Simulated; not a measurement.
All-electron atom: No II in [Rn] 5f14 7p(1/2: 1, 3/2: 0) (not the ground configuration).

Calculated with a radial shooting solver on a logarithmic mesh with Libxc functionals: Dirac Kohn-Sham, relativistic LDA (MacDonald-Vosko exchange, VWN5 correlation), spin-unpolarised, spherical densities, finite nucleus; Fermi nuclear charge, rms radius 5.9 fm (estimated from 0.836 A^(1/3) + 0.57 fm).

Energy parts (hartree):
| part | energy |
|---|---|
| total | -36641.0849 |
| kinetic | 47582.9809 |
| electron-nucleus | -97220.6049 |
| Hartree | 13460.1937 |
| exchange-correlation | -463.6547 |

Orbitals (lengths in bohr, moments of r in powers of bohr):
| orbital | occ. | eigenvalue (hartree) | <r> | <r^2> | <1/r> |
|---|---|---|---|---|---|
| 1s1/2 | 2 | -5446.890 | 0.01169 | 0.0001951 | 148.4 |
| 2s1/2 | 2 | -1060.527 | 0.04811 | 0.002819 | 38.52 |
| 2p1/2 | 2 | -1028.210 | 0.03829 | 0.001888 | 38.59 |
| 2p3/2 | 4 | -794.0769 | 0.04990 | 0.003039 | 25.62 |
| 3s1/2 | 2 | -276.5214 | 0.1259 | 0.01832 | 13.83 |
| 3p1/2 | 2 | -261.3529 | 0.1174 | 0.01623 | 13.77 |
| 3p3/2 | 4 | -205.8801 | 0.1381 | 0.02222 | 10.31 |
| 3d3/2 | 4 | -182.1352 | 0.1183 | 0.01642 | 10.22 |
| 3d5/2 | 6 | -171.5672 | 0.1242 | 0.01798 | 9.604 |
| 4s1/2 | 2 | -74.56556 | 0.2711 | 0.08319 | 5.939 |
| 4p1/2 | 2 | -67.42524 | 0.2676 | 0.08171 | 5.838 |
| 4p3/2 | 4 | -52.20994 | 0.3069 | 0.1070 | 4.648 |
| 4d3/2 | 4 | -40.96598 | 0.2997 | 0.1035 | 4.483 |
| 4d5/2 | 6 | -38.27878 | 0.3108 | 0.1110 | 4.264 |
| 4f5/2 | 6 | -23.37844 | 0.2923 | 0.09914 | 4.036 |
| 4f7/2 | 8 | -22.61948 | 0.2976 | 0.1026 | 3.953 |
| 5s1/2 | 2 | -17.44366 | 0.5476 | 0.3357 | 2.714 |
| 5p1/2 | 2 | -14.43945 | 0.5623 | 0.3556 | 2.604 |
| 5p3/2 | 4 | -10.40406 | 0.6450 | 0.4674 | 2.142 |
| 5d3/2 | 4 | -6.01336 | 0.7013 | 0.5591 | 1.924 |
| 5d5/2 | 6 | -5.41779 | 0.7295 | 0.6051 | 1.833 |
| 5f5/2 | 6 | -0.57394 | 1.033 | 1.319 | 1.306 |
| 5f7/2 | 8 | -0.48769 | 1.076 | 1.449 | 1.258 |
| 6s1/2 | 2 | -2.62283 | 1.214 | 1.649 | 1.116 |
| 6p1/2 | 2 | -1.72478 | 1.351 | 2.060 | 0.9889 |
| 6p3/2 | 4 | -1.12313 | 1.647 | 3.070 | 0.7834 |
| 7p1/2 | 1 | -0.25538 | 4.185 | 19.74 | 0.2962 |
| 7p3/2 | 0 | -0.20710 | 4.920 | 27.12 | 0.2505 |

The highest occupied level is 7p1/2 at -6.949 eV. Summed over all electrons, <r^2> = 71.68 bohr^2, which gives a Langevin (diamagnetic) susceptibility term of -56.8 x 10^-6 cm^3/mol. The density falls to 0.001 e/bohr^3 at r = 4.55 bohr.

Time and hardware: the calculation behind this took 0.16 s of wall time on one thread (processor not recorded).
